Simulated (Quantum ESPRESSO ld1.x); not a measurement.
Coherent X-ray form factor from a spherical all-electron density. All-electron calculation, scalar-relativistic Kohn-Sham, LDA (Slater exchange, Perdew-Zunger correlation), spin-polarised, spherical densities, point nucleus. Program: ld1.x of Quantum ESPRESSO 7.5.

sin(theta)/lambda (1/angstrom),f0 (electrons)
0.05,79.556
0.1,78.262
0.15,76.223
0.2,73.593
0.25,70.552
0.3,67.275
0.4,60.605
0.5,54.419
0.6,49.046
0.8,40.632
1,34.380
1.25,28.245
1.5,23.373
2,17.041

The species is in the configuration that NIST lists as its ground one. Which atom or ion scatters so?

Answer. The thorium ion Th10+, [Hg]. Extrapolating in s^2 from the first two rows gives f0(0) = 80.0, near the electron count 80; among species with that count, the fall with angle is slower the higher Z, and the table is that of Z = 90; from so few rows the species is fixed only to a neighbour or two.

Run time: the run behind this needed 1.7 s on one thread (processor not recorded).
